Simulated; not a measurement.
Reactions of `O[SiH2]N[SiH](F)F`.

Gas-phase electronic energies from the program, PBE0-D4/def2-TZVP geometries. CBS: MP2 limit from def2 TZ/QZ plus the TZ coupled-cluster correction, frozen cores. This one scheme is used for every species, atoms too. For atomizations the MP2-based limit and the directly extrapolated one differ by several kJ/mol either way, and by 10 to 25 for some Ge, Se and Sn compounds, so smaller differences from it don't rank the levels. No spin–orbit coupling; open shells (•) take unrestricted orbitals. Spin–orbit coupling would lower the free atoms: a little for F, O, Si. Bonds to Ge are less sure, by a few kJ/mol each and by 10 to 20 or more in all where they break to atoms, as the def2 sets lack core-valence functions. Scalar relativity is left out up to krypton. One conformer a species, not always the lowest.

```json
{"reaction": "`O[SiH2]N[SiH](F)F` + `C=C[SiH2][S][AlH2]` → `C=C[SiH2]S[SiH](F)F` + `O[SiH2][NH][AlH2]`", "HF/CBS(def2) (kJ/mol)": "43", "CCSD(T)/CBS(def2) (kJ/mol)": "37"}
{"reaction": "`O[SiH2]N[SiH](F)F` + `O[Si](O)(O)O` → `O[SiH2]O[Si](O)(O)O` + `N[SiH](F)F`", "HF/CBS(def2) (kJ/mol)": "-67", "CCSD(T)/CBS(def2) (kJ/mol)": "-58"}
{"reaction": "`O[SiH2]N[SiH](F)F` + CH₄ → `C[SiH](F)N[SiH2]O` + H–F", "HF/CBS(def2) (kJ/mol)": "183", "CCSD(T)/CBS(def2) (kJ/mol)": "153"}
{"reaction": "`O[SiH2]N[SiH](F)F` → 2 F• + 5 H• + N• + O• + 2 Si•", "HF/CBS(def2) (kJ/mol)": "3091", "CCSD(T)/CBS(def2) (kJ/mol)": "4260"}
{"reaction": "`O[SiH2]N[SiH](F)F` + HCl → `F[SiH](F)N[SiH2]Cl` + H₂O", "HF/CBS(def2) (kJ/mol)": "9", "CCSD(T)/CBS(def2) (kJ/mol)": "1"}
{"reaction": "`O[SiH2]N[SiH](F)F` + `[SH][GeH3]` → `O[SiH2][S][GeH3]` + `N[SiH](F)F`", "HF/CBS(def2) (kJ/mol)": "15", "CCSD(T)/CBS(def2) (kJ/mol)": "2"}
{"reaction": "`O[SiH2]N[SiH](F)F` → `[NH][SiH2]O`• + `F[SiH]F`•", "HF/CBS(def2) (kJ/mol)": "413", "CCSD(T)/CBS(def2) (kJ/mol)": "541"}
{"reaction": "`O[SiH2]N[SiH](F)F` + `PS` → `O[SiH2]PS` + `N[SiH](F)F`", "HF/CBS(def2) (kJ/mol)": "71", "CCSD(T)/CBS(def2) (kJ/mol)": "52"}
```

Largest T1 diagnostic: 0.014, for `F[SiH]F`•.

Wall-clock times of runs on species here (2 to 14 atoms): PBE0-D4/def2-TZVP relaxation (19 runs), 0.65 to 82 s each on 2 to 4 threads, plus one NVIDIA H100 GPU for 3 of the runs; PBE0-D4/def2-TZVP vibrational analysis (14 runs), 0.8 s to 4.1 min each on 2 to 4 threads. They ran on various AMD EPYC, Arm Neoverse and Intel Xeon processors (where recorded). Some hosts and some GPUs were shared, and the program was a development build.
